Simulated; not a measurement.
Consider the cleavage of the B–Si bond: `CS[SiH2]BO` + `N#CO` → `N#COBO` + `CS[SiH3]`.

Gas-phase electronic energies from the program, PBE0-D4/def2-TZVP geometries. CBS: MP2 limit from def2 TZ/QZ plus the TZ coupled-cluster correction, frozen cores. This one scheme is used for every species. DFT in def2-TZVPP. B3LYP here is the variant with VWN-RPA as its local correlation; programs differ in this. Each species was taken in one conformer, which may not be the lowest.

`CS[SiH2]BO`:

Z-matrix (Å, degrees):
```
C
S 1 1.816
H 1 1.091 2 111.1
H 1 1.090 2 106.8 3 -118.3
H 1 1.090 2 111.6 3 123.1
Si 2 2.137 1 99.5 3 -60.4
B 6 2.033 2 109.7 1 -58.4
H 6 1.499 2 109.8 1 63.3
H 6 1.487 2 105.0 1 179.9
O 7 1.351 6 122.8 2 112.4
H 7 1.200 6 121.7 2 -64.8
H 10 0.962 7 114.1 6 3.1
```

`N#CO`:

```xyz
4

N    -0.981    0.255   -1.259
C    -0.213   -0.008   -0.441
O     0.679   -0.345    0.429
H     0.515    0.098    1.271
```

`N#COBO`:

```xyz
7

N    -0.181   -2.118    1.899
C     0.188   -1.405    1.072
O     0.649   -0.643    0.148
B    -0.079    0.448   -0.330
O     0.541    1.139   -1.292
H    -1.155    0.691    0.121
H     0.038    1.888   -1.617
```

`CS[SiH3]`:

```xyz
9

C    -0.729    1.068    0.806
S     0.859    1.000   -0.074
Si    0.760   -0.996   -0.795
H    -1.563    0.911    0.123
H    -0.808    2.067    1.235
H    -0.763    0.335    1.611
H     2.009   -1.228   -1.559
H    -0.424   -1.190   -1.676
H     0.658   -1.967    0.328
```

```csv
level,ΔE (kJ/mol)
B3LYP,-158.5
HF/CBS(def2),-180.2
```

Task: What does CCSD(T)/CBS give? (An estimate is asked.)

Result: the program gave: -151.8 kJ/mol. The listed levels differ from it by -6.7, -28.4 kJ/mol.

Largest T1 diagnostic among the species: 0.015.

From PBE to PBE0 (25 % exact exchange), in def2-TZVPP and without D4, ΔE moves by −7.0 kJ/mol. In def2-TZVPP, CCSD(T) changes the Hartree–Fock value by +25.7 kJ/mol (the triples alone add +3.3 kJ/mol) and MP2 changes it by +20.1 kJ/mol. The D4 term adds +4.8 kJ/mol with B3LYP and +2.9 kJ/mol with PBE0; it sums over pairs of atoms, weighted by their polarisabilities, and B3LYP, whose exchange is more repulsive, gets the larger term.

CCSD(T)/CBS has its own doubt, a few kJ/mol and more with outer-core shells, so smaller differences from it don't rank the levels.

Wall-clock times of runs on species here (4 to 12 atoms): PBE0-D4/def2-TZVPP single point (4 runs), 1.2 to 4.4 s each; PBE0-D4/def2-TZVP relaxation (4 runs), 6.5 to 86 s each; PBE0-D4/def2-TZVP vibrational analysis (3 runs), 22 to 87 s each; CCSD(T)/def2-TZVPP single point (4 runs), 6.6 s to 4 min each. They ran on 2 to 4 threads of various AMD EPYC and Arm Neoverse processors. The hosts were shared, so the times are rough. The program was a development build.
